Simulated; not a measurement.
propan-2-ylcyclopropane (C₆H₁₂), SMILES CC(C)C1CC1.

Geometry optimised at B3LYP-D3(BJ)/def2-SVP. One conformer was computed; it need not be the lowest.

Two levels are set side by side: PBE/def2-SVPD and PBE0/def2-SVPD. Energy differences of separate SCF runs at the same geometry; the states with an electron removed or added have multiplicity 2 and 2. Differences are taken from unrounded values.

| quantity | PBE0 | PBE | PBE minus PBE0 |
|---|---|---|---|
| vertical ionisation energy (eV) | 9.84 | 9.55 | -0.29 |
| vertical singlet–triplet gap (eV) | 7.53 | 7.05 | -0.48 |
